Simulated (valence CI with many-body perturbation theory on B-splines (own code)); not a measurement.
# Valence orbitals of Cf³⁵⁺

Calculated by configuration interaction combined with many-body perturbation theory (CI+MBPT): three valence electrons over a frozen Dirac-Fock core [Kr] 4d10 4f14, a basis of 11 s, 11 p, 9 d, 7 f, 5 g, 2 h, 1 i functions for each j, with the one-electron correlation potential Σ1 (screened to all orders), the two-electron term Σ2, the three-electron term Σ3, Breit, model QED; selected single and double excitations, second order for the rest (own B-spline code, finite nucleus).

No measured spectrum was set against this ion. As an estimate, large intervals hold to a few tenths of a per cent, small ones and those within an open d or f shell to about a per cent. The list stops below the first excitations out of the core.

These are the spectroscopic orbitals of the CI (the correlating ones are not listed), shaped by the core and the other valence electrons. h is the expectation value of the core's Dirac-Fock operator, without the valence repulsion; Σ1 is computed up to l = 3 at one energy for each symmetry, that of its lowest orbital but kept below the first core excitation, so for empty shells it is not the orbital's own correlation shift; Breit and QED include the response of the core.

| Orbital | h (hartree) | Σ1 (cm⁻¹) | Breit (cm⁻¹) | QED (cm⁻¹) | ⟨r⟩ (bohr) |
| --- | --- | --- | --- | --- | --- |
| 5s1/2 | -53.696 | -26282 | 11998 | 9532 | 0.5475 |
| 6s1/2 | -32.791 | -9054 | 5465 | 4377 | 0.8950 |
| 7s1/2 | -22.196 | -4374 | 2915 | 2380 | 1.325 |
| 8s1/2 | -16.038 | -2505 | 1768 | 1448 | 1.837 |
| 5p1/2 | -50.697 | -26302 | 18272 | 1346 | 0.5567 |
| 6p1/2 | -31.281 | -9123 | 8352 | 618 | 0.9170 |
| 7p1/2 | -21.334 | -4506 | 4519 | 344 | 1.357 |
| 8p1/2 | -15.5 | -2610 | 2773 | 212 | 1.879 |
| 5p3/2 | -46.517 | -20038 | 8617 | 1670 | 0.6096 |
| 6p3/2 | -29.273 | -7557 | 4108 | 800 | 0.9819 |
| 7p3/2 | -20.2 | -3868 | 2661 | 453 | 1.434 |
| 8p3/2 | -14.795 | -2286 | 1655 | 282 | 1.970 |
| 5d3/2 | -41.877 | -17650 | 6670 | -363 | 0.6297 |
| 6d3/2 | -26.887 | -7152 | 3308 | -176 | 1.022 |
| 7d3/2 | -18.81 | -3807 | 1914 | -101 | 1.494 |
| 5d5/2 | -41.104 | -16350 | 4337 | -2.3 | 0.6432 |
| 6d5/2 | -26.497 | -6729 | 2140 | 2.0 | 1.038 |
| 7d5/2 | -18.584 | -3601 | 1268 | 2.3 | 1.513 |
| 5f5/2 | -35.457 | -13895 | 2019 | -346 | 0.6694 |
| 6f5/2 | -23.622 | -6202 | 1105 | -183 | 1.089 |
| 5f7/2 | -35.253 | -13406 | 888 | -204 | 0.6743 |
| 6f7/2 | -23.514 | -5973 | 461 | -107 | 1.095 |
| 5g7/2 | -30.087 |  | 403 | -68.0 | 0.6856 |
| 5g9/2 | -30.066 |  | -69.6 | -34.5 | 0.6867 |

Among the shells of the start configuration 5s2 5p1, Σ1 is largest in size for 5p1/2, where it is 0.24 % of h.

Lowest root of each symmetry, sizes in configuration state functions:

| J | Parity | Roots | Reference | Variational | Second order | Change by selected CI (cm⁻¹) | Change by second order (cm⁻¹) |
| --- | --- | --- | --- | --- | --- | --- | --- |
| 1/2 | even | 3 | 50 | 3686 | 8091 | -2844 | -1 |
| 3/2 | even | 4 | 84 | 6405 | 14462 | -1371 | -1 |
| 5/2 | even | 2 | 92 | 5727 | 23882 | -1932 | -4 |
| 1/2 | odd | 2 | 45 | 3244 | 8529 | -2606 | -1 |
| 3/2 | odd | 2 | 72 | 4781 | 12686 | -2357 | -2 |

Cost: the run behind this needed 65 s (wall time) on one thread of Intel Xeon 6975P-C (Granite Rapids). The host was shared, so the time is rough.
